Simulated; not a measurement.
Reactions of `NC(=O)N[SiH3]`.

Calculated with an electronic-structure code (gas phase, PBE0-D4/def2-TZVP geometries, no zero-point term in ΔE). CCSD(T)/CBS adds triple-zeta CCSD(T) − MP2 to the extrapolated MP2 energy (def2 sets, frozen cores). This one scheme is used for every species. Functionals use def2-TZVPP. One conformer a species, not always the lowest.

```tsv
reaction	ωB97M-V (kJ/mol)	r2SCAN-D4 (kJ/mol)	CCSD(T)/CBS(def2) (kJ/mol)
`NC(=O)N[SiH3]` → `N[Si]1(O)CN1`	-41	-33	-51
`NC(=O)N[SiH3]` + `C=C(S)Cl` → `C=C(Cl)S[SiH3]` + `NC(N)=O`	-2	-6	-2
`NC(=O)N[SiH3]` + `[CH3][Al]([OH])[SiH3]` → `[CH3][Al]([SiH3])[O][SiH3]` + `NC(N)=O`	-54	-55	-54
`NC(=O)N[SiH3]` + H₂S → `O=C(S)N[SiH3]` + NH₃	36	30	29
```

Largest T1 diagnostic: 0.015, for `O=C(S)N[SiH3]`.

Wall times of runs on species here: CCSD(T)/def2-TZVPP single point (10 runs), 0.3 s to 8.2 min each. They ran on 2 to 4 threads of various AMD EPYC, Arm Neoverse and Intel Xeon processors (where recorded). Some shared hosts; development build.
